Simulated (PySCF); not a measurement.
# Frontier orbitals and the lowest excitations

C6H6F3N.
Geometry (GFN2-xTB, Å), atoms numbered from 1 in this order:
```
atom  x, y, z in Å
C1    -0.2389    0.9786    1.0671
C2    -0.2477    0.1247   -0.1553
C3     0.8281   -0.4218   -0.7145
C4     2.2180   -0.2548   -0.1929
F5     2.5977    1.0359   -0.1007
F6     2.3944   -0.7765    1.0369
F7     3.1134   -0.8537   -0.9890
C8    -1.6082   -0.1046   -0.7644
C9    -2.3978   -0.9514    0.1004
N10   -3.0164   -1.6152    0.7933
H11   -0.4411    2.0140    0.7901
H12    0.7122    0.9454    1.5879
H13   -1.0262    0.6564    1.7479
H14    0.7714   -1.0318   -1.6027
H15   -2.1356    0.8480   -0.8730
H16   -1.5308   -0.5844   -1.7426
```

Computed, not measured: PySCF, TDDFT PBE0/def2-SVPD, vertical, gas phase, core orbitals frozen in the response.

Frontier orbitals with the atoms that hold most of them (Löwdin shares over 4%, at most four atoms; ? is withheld):

```
orbital  ε (eV)                            atoms
 LUMO+2    0.49  N10 29%, C9 25%, C8 14%, H16 9%
 LUMO+1    0.10   C8 17%, C9 15%, C3 10%, H16 9%
   LUMO   -1.31                                ?
   HOMO   -8.64            C3 38%, C2 30%, C1 6%
 HOMO-1   -9.87                                ?
 HOMO-2   -9.90   N10 44%, C9 33%, C8 9%, H16 4%
 HOMO-3  -10.62                  N10 78%, C9 16%
```

(1) Which atoms hold the HOMO-1, and with what shares?

(2) Which atoms hold the LUMO, and with what shares?

(3) How does S1 compare with the orbital gap of 7.34 eV?

(4) Give energy, strength and leading configuration of S1, S2, S3 and S4, and follow the Löwdin shares of the leading atoms from the occupied to the empty orbital.

Results:

(1) N10 (bonded to C) 44%; C9 (bonded to C and N) 32%; C8 (bonded to 2 C and 2 H) 9%; C2 (bonded to 3 C) 4%. By element: carbon 45% or more, nitrogen 44%.

(2) C2 (bonded to 3 C) 30%; C3 (bonded to 2 C and H) 27%; C4 (bonded to C and 3 F) 6%; C8 (bonded to 2 C and 2 H) 5%.

(3) S1 is at 6.93 eV (f = 0.376), 0.40 eV below the gap, made of HOMO→LUMO (90%). 

(4) 
- S1 (6.93 eV, f 0.376), HOMO→LUMO (90%): C3 38% → 27%, C2 30% → 30%
- S2 (7.25 eV, f 0.012), HOMO-1→LUMO (89%): N10 44% → at most 6%, C9 32% → at most 6%, C2 4% → 30%, C3 at most 5% → 27%
- S3 (7.31 eV, f 0.0056), HOMO-2→LUMO (90%): N10 44% → at most 6%, C9 33% → at most 6%, C2 at most 5% → 30%, C3 at most 5% → 27%
- S4 (7.56 eV, f 0.053), HOMO→LUMO+1 (92%): C3 38% → 10%, C2 30% → at most 9%, C8 at most 4% → 17%, C9 at most 4% → 15%

Löwdin shares depend on the basis, the more so with diffuse functions.

One conformer stands for the species.

The TDDFT PBE0/def2-SVPD run behind this (16 atoms in its input) needed 55 s of wall time on one thread of Arm Neoverse V2, with a peak memory of 1.1 GiB. The host was shared with other jobs.
